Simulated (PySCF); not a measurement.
## What settings do to a single point of [Pb(NH2)]+

The sound run of [Pb(NH2)]+ (singlet) uses PySCF 2.14.0, RKS r2SCAN, Pb def2-SVP with ECP60, N def2-SVP, H def2-SVP; non-relativistic Hamiltonian with scalar-relativistic core potentials where named; density fitting; no spin-orbit coupling, grid (50, 194), threshold 1e-8 Eh and 55 cycles, at the relaxed geometry:

```xyz
4

Pb    0.0000    0.0000   -0.0546
N     0.0000    0.0000    2.0369
H     0.8349    0.0000    2.6292
H    -0.8349    0.0000    2.6292
```

There Pb1 has a Mulliken charge of 1.08 e and the dipole about the centre of mass is 1.14 D. Each run below changes one thing and starts from free metal ions and neutral atoms unless it says otherwise; with 55 cycles, smearing, a level shift and second-order steps follow where DIIS fails, and their cycles count. Energy shifts count from the sound run.

```csv
change,outcome,cycles,energy shift (eV),largest force component (eV/Å),charge on Pb1 (e),dipole about the centre of mass (D)
"spin (2S) set to 1, limit 91 cycles",refused,–,–,–,–,–
all coordinates × 1.12,converged,13,0.96,3.02,1.08,0.70
```

One further run converged with energy shift (eV) 0.0604, largest force component (eV/Å) 0.05, charge on Pb1 (e) 1.08, dipole about the centre of mass (D) 1.14. Which change was it?
A. start from a density of up to 30 smeared cycles (not counted)
B. cycle limit 3
C. grid (40, 110)

C.

And the other changes listed?


| change | outcome | cycles | energy shift (eV) | largest force component (eV/Å) | charge on Pb1 (e) | dipole about the centre of mass (D) |
| --- | --- | --- | --- | --- | --- | --- |
| cycle limit 3 | not converged | 3 | – | – | – | – |
| start from a density of up to 30 smeared cycles (not counted) | converged | 7 | 0.0000 | 0.01 | 1.08 | 1.14 |

Forces carry noise of the integration grid, about 0.01 to 0.03 eV/Å.

No frequency check is given that shows the relaxed geometry to be a minimum.

Cost: 6 of the runs behind this (PySCF; inputs of 4 atoms; 1 unconverged or failed) lasted 0.3 to 4.8 s of wall time each (median 1.2 s), on 2 threads of Arm Neoverse V1. The hosts were shared, so the times are rough.
